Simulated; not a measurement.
**Ligand exchange: C2H3BrF2 + I2 → C2H3F2I + IBr**

Species: C2H3BrF2 `FCC(F)Br`, singlet; I2 (iodine), singlet; C2H3F2I `FCC(F)I`, singlet; IBr (iodine monobromide), singlet. The partners trade Br for I: C–Br and I–I bonds give way to C–I and I–Br.

Shapes, held fixed at every level: PBE0-D4/def2-TZVP. Flexible molecules stand in one conformer, not always the lowest. Programs: an electronic-structure code. Electronic energies: no zero-point or thermal term.

(1) Estimate ΔE of this reaction.

## Answers

(1) The highest level, CCSD(T)/def2-TZVPP, gives ΔE = +32.1 kJ/mol; the levels span +31.6 to +34.0. The column of differences is taken from that level and isn't an error. No measured value is set beside it here. For atoms past krypton def2 sets carry core potentials with scalar relativity. Relativity is left out for Br. Outer-core shells of Br, I are correlated in most correlated rows, in sets that cover them unevenly. Core time is wall time times threads, on shared x86 and Arm servers, and rough.

```json
{"level": "r2SCAN-D4/def2-TZVPP", "kind": "meta-GGA", "ΔE (kJ/mol)": "+32.6", "less CCSD(T)/def2-TZVPP": "+0.5", "core time (sum over the molecules)": "32 s"}
{"level": "B3LYP-D4/def2-TZVPP", "kind": "global hybrid", "ΔE (kJ/mol)": "+31.6", "less CCSD(T)/def2-TZVPP": "-0.5", "core time (sum over the molecules)": "30 s"}
{"level": "wB97M-V/def2-TZVPP", "kind": "range-separated hybrid", "ΔE (kJ/mol)": "+33.9", "less CCSD(T)/def2-TZVPP": "+1.8", "core time (sum over the molecules)": "72 s"}
{"level": "B2PLYP/def2-TZVPP", "kind": "double hybrid", "ΔE (kJ/mol)": "+32.9", "less CCSD(T)/def2-TZVPP": "+0.8", "core time (sum over the molecules)": "38 s"}
{"level": "MP2/def2-TZVPP", "kind": "perturbation theory", "ΔE (kJ/mol)": "+33.6", "less CCSD(T)/def2-TZVPP": "+1.5", "core time (sum over the molecules)": "–"}
{"level": "CCSD/def2-TZVPP", "kind": "coupled cluster or CI", "ΔE (kJ/mol)": "+34.0", "less CCSD(T)/def2-TZVPP": "+1.9", "core time (sum over the molecules)": "–"}
{"level": "CCSD(T)/def2-TZVPP", "kind": "coupled cluster or CI", "ΔE (kJ/mol)": "+32.1", "less CCSD(T)/def2-TZVPP": "0.0", "core time (sum over the molecules)": "14 min"}
```

Time and hardware: 23 timed runs behind this (inputs of 2 to 8 atoms) took 0.6 s to 2.1 min of wall time each (median 3 s), on 4 threads of AMD EPYC 7B13 or Arm Neoverse V2. Among them: B3LYP-D4/def2-TZVPP single point (4 runs), 0.6 to 3 s each; r2SCAN-D4/def2-TZVPP single point (4 runs), 1.1 to 3.1 s each; wB97M-V/def2-TZVPP single point (4 runs), 1.8 to 7 s each; PBE0-D4/def2-TZVP vibrational analysis (3 runs), 3.5 to 88 s each; CCSD(T)/def2-TZVPP single point (4 runs), 1.6 s to 2.1 min each. Launch command: `dft run in.yaml --threads 4 --pin off --events-out ev --progress --plain --max-ram 10444MiB`. This isn't a like-for-like benchmark. The hosts were shared, and the program was a development build.
